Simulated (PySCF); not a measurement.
**Excitation energy of Po by level of theory**

Po [Xe] 4f14 5d10 6s2 6p4 (3P) → Po [Xe] 4f14 5d10 6s1 6p4 6d1 (high-spin determinant), as a difference of total energies. Computed with PySCF 2.14 in aug-cc-pVTZ-PP with one added diffuse shell each of d, f type with ECP60MDF (6s5p5d3f, 67 functions), with a scalar-relativistic core potential. Correlated levels: valence: 5s2 5p6 5d10 frozen. The calculations carry no spin-orbit coupling.

```tsv
method	excitation energy (eV)
UHF	16.794
MP2 (valence)	17.027
SCS-MP2 (valence)	17.120
CCSD (valence)	16.262
CCSD(T) (valence)	15.646
```

How much does correlation contribute at CCSD(T) (valence)?

15.646 − (16.794) = -1.148 eV, measured against UHF.

Spin-orbit coupling is strong in these open shells (close to jj coupling). The scalar numbers leave it out and a first-order estimate fails, so it can dominate the gap to the real levels.

The upper state lies above the first ionisation limit, where it may autoionise and the basis confines it.

The promoted electron is Rydberg-like, and one or two diffuse shells describe it only roughly, which tends to raise the upper state.

The coupled-cluster amplitudes are large for the upper state (T1 above 0.03 or a double amplitude above 0.15), so a single reference is strained.

One determinant can mix LS terms or lose the atom's symmetry, so its energy needn't be that of a pure term.
